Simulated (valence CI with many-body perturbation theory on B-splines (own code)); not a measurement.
**Energy levels of Ra LXXV**

Method: valence CI with perturbative core correlation (CI+MBPT): four valence electrons over a frozen Dirac-Fock core [Ne], radial functions for each j: 11 s, 11 p, 9 d, 7 f, 5 g, 2 h, 1 i, with the one-electron correlation potential Σ1 (screened to all orders), the two-electron term Σ2, the three-electron term Σ3, Breit, model QED; selected single and double excitations, second order for the rest (own B-spline code, finite nucleus).

The last digits are not significant, and no measured levels were compared; by estimate large intervals hold to a few tenths of a per cent, small ones and those within an open d or f shell to about a per cent.

Levels 1 to 45 of 76, with energies above the lowest level, (3s^2 3p1/2^2) J=0. "Leading %" is the weight of the configuration and term that name the level; weights of strongly mixed levels are sums over their largest components and can fall short. In the jj column 3d3/2^4 stands for four electrons in 3d with j = 3/2. Lifetimes count E1, E2, E3, M1 and M2 decay at the calculated energies, and are blank where another channel may lead or the interval is too uncertain; long ones can be off by a factor of two.

| No. | Configuration | Term | J | E (eV) | Leading % | Lifetime | Leading jj | g |
| --- | --- | --- | --- | --- | --- | --- | --- | --- |
| 1 | 3s2 3p2 | 3P | 0 | 0.0 | 68 |  | 3s^2 3p1/2^2 (100 %) |  |
| 2 | 3s2 3p2 | 3P | 1 | 821.5 | 100 | 299 ps | 3s^2 3p1/2 3p3/2 (100 %) | 1.483 |
| 3 | 3s2 3p2 | 1D | 2 | 832.5 | 65 | 7.63 ns | 3s^2 3p1/2 3p3/2 (100 %) | 1.150 |
| 4 | 3s 3p3 | 3P° | 2 | 1047.8 | 48 | 21.0 ps | 3s 3p1/2^2 3p3/2 (98 %) | 1.493 |
| 5 | 3s 3p3 | 3D° | 1 | 1078.8 | 24 | 361 fs | 3s 3p1/2^2 3p3/2 (76 %) | 1.044 |
| 6 | 3s2 3p 3d | 3F° | 2 | 1095.6 | 74 | 57.3 ps | 3s^2 3p1/2 3d3/2 (99 %) | 0.749 |
| 7 | 3s2 3p 3d | 3D° | 1 | 1155.6 | 39 | 44.8 fs | 3s^2 3p1/2 3d3/2 (77 %) | 0.892 |
| 8 | 3s2 3p 3d | 3P° | 2 | 1301.9 | 47 | 1.25 ps | 3s^2 3p1/2 3d5/2 (98 %) | 1.274 |
| 9 | 3s2 3p 3d | 3F° | 3 | 1304.4 | 48 | 1.70 ps | 3s^2 3p1/2 3d5/2 (100 %) | 1.094 |
| 10 | 3s 3p2 3d | 3D | 1 | 1327.7 | 47 | 10.8 ps | 3s 3p1/2^2 3d3/2 (100 %) | 0.456 |
| 11 | 3s 3p2 3d | 3D | 2 | 1337.3 | 30 | 11.1 ps | 3s 3p1/2^2 3d3/2 (99 %) | 1.102 |
| 12 | 3s 3p2 3d | 3D | 3 | 1528.2 | 38 | 1.59 ps | 3s 3p1/2^2 3d5/2 (99 %) | 1.327 |
| 13 | 3s 3p2 3d | 3D | 2 | 1545.9 | 26 | 1.48 ps | 3s 3p1/2^2 3d5/2 (99 %) | 1.031 |
| 14 | 3s2 3p2 | 3P | 2 | 1663.5 | 65 | 61.2 ps | 3s^2 3p3/2^2 (99 %) | 1.309 |
| 15 | 3s2 3p2 | 1S | 0 | 1688.7 | 67 | 82.2 ps | 3s^2 3p3/2^2 (99 %) |  |
| 16 | 3s 3p3 | 3D° | 2 | 1855.3 | 49 | 426 fs | 3s 3p1/2 3p3/2^2 (95 %) | 1.521 |
| 17 | 3s 3p3 | 3D° | 3 | 1879.7 | 95 | 602 fs | 3s 3p1/2 3p3/2^2 (95 %) | 1.304 |
| 18 | 3s 3p3 | 3P° | 0 | 1891.7 | 82 | 361 fs | 3s 3p1/2 3p3/2^2 (82 %) |  |
| 19 | 3s 3p3 | 1D° | 2 | 1908.6 | 50 | 181 fs | 3s 3p1/2 3p3/2^2 (65 %) | 1.089 |
| 20 | 3s 3p3 | 3P° | 1 | 1911.2 | 28 | 223 fs | 3s 3p1/2 3p3/2^2 (76 %) | 1.253 |
| 21 | 3s 3p3 | 3P° | 1 | 1927.1 | 32 | 65.8 fs | 3s 3p1/2 3p3/2^2 (98 %) | 1.322 |
| 22 | 3s2 3p 3d | 3F° | 3 | 1963.8 | 48 | 102 fs | 3s^2 3p3/2 3d3/2 (95 %) | 1.066 |
| 23 | 3s2 3p 3d | 3P° | 1 | 1974.1 | 41 | 51.4 fs | 3s^2 3p3/2 3d3/2 (76 %) | 1.116 |
| 24 | 3s2 3p 3d | 3P° | 0 | 1974.9 | 82 | 64.4 fs | 3s^2 3p3/2 3d3/2 (82 %) |  |
| 25 | 3s2 3p 3d | 3D° | 2 | 1975.1 | 34 | 41.2 fs | 3s^2 3p3/2 3d3/2 (62 %) | 1.051 |
| 26 | 3s 3p2 3d | 5F | 2 | 2113.8 | 32 | 1.31 ps | 3s 3p1/2 3p3/2 3d3/2 (82 %) | 1.118 |
| 27 | 3s2 3p 3d | 3F° | 4 | 2115.2 | 99 | 165 ps | 3s^2 3p3/2 3d5/2 (99 %) | 1.231 |
| 28 | 3s 3p2 3d | 5D | 0 | 2120.5 | 76 | 5.83 ps | 3s 3p1/2 3p3/2 3d3/2 (96 %) |  |
| 29 | 3s 3p2 3d | 5D | 1 | 2123.4 | 49 | 3.35 ps | 3s 3p1/2 3p3/2 3d3/2 (100 %) | 1.103 |
| 30 | 3s2 3p 3d | 1D° | 2 | 2128.5 | 43 | 1.88 ps | 3s^2 3p3/2 3d5/2 (98 %) | 1.209 |
| 31 | 3s 3p2 3d | 5F | 3 | 2130.7 | 41 | 3.02 ps | 3s 3p1/2 3p3/2 3d3/2 (99 %) | 1.112 |
| 32 | 3p4 | 3P | 2 | 2144.7 | 35 | 208 fs | 3p1/2^2 3p3/2^2 (53 %) | 1.222 |
| 33 | 3s 3p2 3d | 3G | 4 | 2152.6 | 32 | 14.5 ps | 3s 3p1/2 3p3/2 3d3/2 (98 %) | 1.133 |
| 34 | 3s2 3p 3d | 3D° | 3 | 2153.6 | 65 | 734 fs | 3s^2 3p3/2 3d5/2 (97 %) | 1.205 |
| 35 | 3p4 | 1S | 0 | 2163.5 | 43 | 174 fs | 3p1/2^2 3p3/2^2 (66 %) |  |
| 36 | 3s2 3p 3d | 1P° | 1 | 2167.4 | 62 | 1.00e+03 fs | 3s^2 3p3/2 3d5/2 (98 %) | 1.069 |
| 37 | 3s 3p2 3d | 3F | 2 | 2169.0 | 53 | 178 fs | 3s 3p1/2 3p3/2 3d3/2 (86 %) | 0.906 |
| 38 | 3s 3p2 3d | 3D | 3 | 2179.2 | 32 | 93.2 fs | 3s 3p1/2 3p3/2 3d3/2 (98 %) | 1.196 |
| 39 | 3s 3p2 3d | 3P | 1 | 2184.9 | 29 | 87.4 fs | 3s 3p1/2 3p3/2 3d3/2 (99 %) | 1.589 |
| 40 | 3s 3p2 3d | 3G | 3 | 2189.3 | 39 | 83.8 fs | 3s 3p1/2 3p3/2 3d3/2 (99 %) | 0.978 |
| 41 | 3s 3p2 3d | 3D | 1 | 2190.8 | 47 | 73.7 fs | 3s 3p1/2 3p3/2 3d3/2 (99 %) | 0.836 |
| 42 | 3s 3p2 3d | 3D | 2 | 2190.9 | 22 | 57.4 fs | 3s 3p1/2 3p3/2 3d3/2 (83 %) | 1.313 |
| 43 | 3s 3p2 3d | 3F | 2 | 2223.0 | 22 | 45.6 fs | 3s 3p1/2 3p3/2 3d3/2 (64 %) | 0.966 |
| 44 | 3s 3p2 3d | 3D | 1 | 2225.5 | 39 | 41.6 fs | 3s 3p1/2 3p3/2 3d3/2 (98 %) | 0.982 |
| 45 | 3s 3p2 3d | 3P | 0 | 2230.0 | 40 | 53.5 fs | 3s 3p1/2 3p3/2 3d3/2 (44 %) |  |

The ionisation energy to 3s2 3p 2P°_1/2 of the next ion comes out as 10188 eV (NIST: 10190 ± 90 eV (theoretical)). All 76 levels together are meant to be complete up to 2489.0 eV.

The run behind this took 3 min on one thread of Arm Neoverse V2. The host was shared with other jobs, which can slow a run.
